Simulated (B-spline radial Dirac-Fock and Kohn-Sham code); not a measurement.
## Energy-loss ionisation edge M2 of Lr

System: neutral lawrencium in the configuration [Rn] 5f14 7s2 7p1. These are calculated numbers from a radial finite-basis atomic code; the model is the first Born approximation with generalised oscillator strengths from a Dirac-Hartree-Slater potential (longitudinal and transverse terms; continuum final states only, so no white lines or fine structure). The edge is taken at 7489.6 eV (orbital energy of the model).

Generalised oscillator strength df/dE of the whole subshell in 10⁻³ per eV, against momentum transfer:

| q (1/a₀) | 1 eV above | 50 eV above | 150 eV above | 300 eV above |
| --- | --- | --- | --- | --- |
| 0.0400 | 0.0907 | 0.100 | 0.0998 | 0.0982 |
| 0.0527 | 0.0907 | 0.100 | 0.0998 | 0.0982 |
| 0.0695 | 0.0907 | 0.100 | 0.0998 | 0.0982 |
| 0.0916 | 0.0907 | 0.100 | 0.0998 | 0.0982 |
| 0.121 | 0.0907 | 0.100 | 0.0998 | 0.0982 |
| 0.159 | 0.0907 | 0.100 | 0.0998 | 0.0982 |
| 0.210 | 0.0907 | 0.100 | 0.0998 | 0.0982 |
| 0.277 | 0.0907 | 0.100 | 0.0998 | 0.0982 |
| 0.365 | 0.0907 | 0.101 | 0.0998 | 0.0983 |
| 0.481 | 0.0906 | 0.101 | 0.0999 | 0.0983 |
| 0.634 | 0.0905 | 0.101 | 0.100 | 0.0984 |
| 0.836 | 0.0904 | 0.101 | 0.100 | 0.0986 |
| 1.10 | 0.0901 | 0.101 | 0.100 | 0.0990 |
| 1.45 | 0.0896 | 0.102 | 0.101 | 0.0995 |
| 1.91 | 0.0889 | 0.103 | 0.102 | 0.100 |
| 2.52 | 0.0876 | 0.105 | 0.104 | 0.102 |
| 3.33 | 0.0854 | 0.107 | 0.106 | 0.104 |
| 4.39 | 0.0818 | 0.112 | 0.111 | 0.109 |
| 5.78 | 0.0762 | 0.119 | 0.119 | 0.115 |
| 7.62 | 0.0682 | 0.130 | 0.130 | 0.126 |
| 10.0 | 0.0583 | 0.142 | 0.144 | 0.140 |
| 13.2 | 0.0495 | 0.149 | 0.154 | 0.151 |
| 17.5 | 0.0445 | 0.137 | 0.143 | 0.142 |
| 23.0 | 0.0374 | 0.0968 | 0.101 | 0.103 |
| 30.3 | 0.0206 | 0.0444 | 0.0464 | 0.0476 |
| 40.0 | 0.00585 | 0.0115 | 0.0120 | 0.0124 |

As q goes to zero the values tend to the optical oscillator strength. At 300 eV above the edge the largest value on this grid is at q = 13.2 per a₀; a free electron at rest would take up the loss of 7790 eV at q = 23.9 per a₀, where the Bethe ridge forms once the loss is well above the edge energy.
